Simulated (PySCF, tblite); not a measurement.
Isomers of C5H6FNSi, one GFN2-xTB conformer each. Single-point energies are computed at PBE0/pcSseg-1 (PySCF, gas phase, no added dispersion term), electronic only.

Task: Rank them by PBE0/pcSseg-1 energy, lowest first (kJ/mol).
A. `C[C@H]1[SiH2]C(F)=C1C#N`
B. `[CH2:1]=[CH:2]/[C:3](=[CH:4]/[C:5]#[N:6])[SiH2:7][F:8]` with C1–C2–C3–C4 173°, C2–C3–Si7–F8 -45°
C. `[N:1]#[C:2][CH2:3][C@:4]1([F:5])[CH:6]=[CH:7][SiH2:8]1` with C2–C3–C4–F5 -179°
D. `[F:1][SiH2:2][c:3]1[cH:4][cH:5][cH:6][n:7][cH:8]1` with F1–Si2–C3–C4 0°

Result: D (0.0), B (151.5), A (304.2), C (330.0).

As drawn, the lowest has an aromatic ring and an Si–F bond, which the highest lacks; the highest has a four-membered ring, a C≡N group and a C=C bond outside aromatic rings, which the lowest lacks. GFN2-xTB itself gives, in the same order: 0.0, 203.3, 368.3, 393.4. Both levels put the same isomer lowest; measured from each level's own lowest isomer, the values differ by up to 64.1 kJ/mol (C[C@H]1[SiH2]C(F)=C1C#N: 368.3 against 304.2).

Task: Which frontier levels, dipoles and rotational constants go with these structures?

Result: 
| SMILES | HOMO (eV, PBE0/pcSseg-1) | LUMO (eV) | dipole (D) | A, B, C (MHz) |
| --- | --- | --- | --- | --- |
| F[SiH2]c1cccnc1 | -7.53 | -1.11 | 0.48 | 4481, 1074, 875.6 |
| C=C/C(=C/C#N)[SiH2]F | -7.64 | -2.52 | 3.81 | 2505, 1221, 861.5 |
| C[C@H]1[SiH2]C(F)=C1C#N | -7.88 | -1.67 | 5.14 | 2144, 1578, 971.3 |
| N#CC[C@]1(F)C=C[SiH2]1 | -8.26 | -0.86 | 1.91 | 2294, 1579, 1265 |

Task: What happens when harmonic zero-point energies from GFN2-xTB frequencies are added?

Result: 
```csv
SMILES,ZPE (kJ/mol),electronic (kJ/mol),with ZPE (kJ/mol)
F[SiH2]c1cccnc1,249.0,0.0,0.0
C=C/C(=C/C#N)[SiH2]F,239.7,151.5,142.2
C[C@H]1[SiH2]C(F)=C1C#N,244.3,304.2,299.5
N#CC[C@]1(F)C=C[SiH2]1,240.9,330.0,321.9
```

The zero-point energies span 9.3 kJ/mol. The order is unchanged.

Wall-clock times with 14 atoms in the input: PBE0/pcSseg-1 NMR shielding in PySCF (4 runs), 25 to 47 s each. They ran on one thread of Arm Neoverse N1 or Arm Neoverse V1. Each time covers all that its run computed. The hosts were shared with other jobs, which can slow a run.
